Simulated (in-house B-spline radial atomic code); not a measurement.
## RPA and G0W0 on PBE0: At²⁺

Configuration [Xe] 4f14 5d10 6s2 6p3, highest spin, mean-field start PBE0. Computed with an all-electron radial atomic-structure program (B-spline basis): all electrons, scalar-relativistic (spin-free one-electron X2C), finite nucleus, each spin shell either full or empty, empty states to l = 9 with an (l + 1/2)⁻⁴ tail; G0W0 by contour deformation at full frequency.

Without the two-electron picture change, the correlation of inner shells comes somewhat too large for so heavy an element.

Spin-orbit coupling, left out, splits p levels strongly here.

Command:
```bash
python run_gw.py task.json out
```
Settings (radii: box in bohr, nucleus in fm):
```
Z                        85
electrons                83
configuration            [Xe] 4f14 5d10 6s2 6p3
hamiltonian              x2c
method                   pbe0
lmax                     9
rms_radius               5.53912
spin_polarised           True
box_radius               17.55
intervals                68
```

Run time, properties included: 15 s on 1 thread of Arm Neoverse N1, on a shared host.

Energies (hartree):

| term | value |
| --- | --- |
| mean-field total | -22872.58148 |
| Hartree-Fock functional on these orbitals | -22866.42896 |
| direct second order | -8.3128 |
| second-order exchange | 2.0592 |
| SOSEX correction | 1.9479 |

What is the RPA correlation energy, and what remains with SOSEX?

RPA gives -7.3543 hartree (-2.41 eV per electron); RPA + SOSEX gives -5.4063, and the second-order doubles -6.2536 hartree (no singles). RPA lacks exchange-type terms and so overcorrelates at short range.

Quasi-particle levels (eV):

```tsv
level	occupied	mean field	Σx - vxc	Σc	QP weight	G0W0
6p up	yes	-25.431	-3.08	?	?	?
6s down	yes	-36.90	-1.69	-2.25	0.936	-40.83
6p down	no	-20.548	4.80	-2.32	0.943	-18.071
```

G0W0 = mean field + (Σx - vxc) + Σc, with Σc (partial-wave tail included) taken at the quasi-particle energy. Only the outer levels were computed. Levels of low weight are left out.

Where does G0W0 put 6p up?

At -29.100 eV, with Σc = -0.58 eV and a quasi-particle weight of 0.943. The tabulated removal energy is 26.58 ± 0.05 eV (NIST, semi-empirical); the calculation leaves out spin-orbit coupling, Breit and QED terms, and what these don't explain is the method's own error.
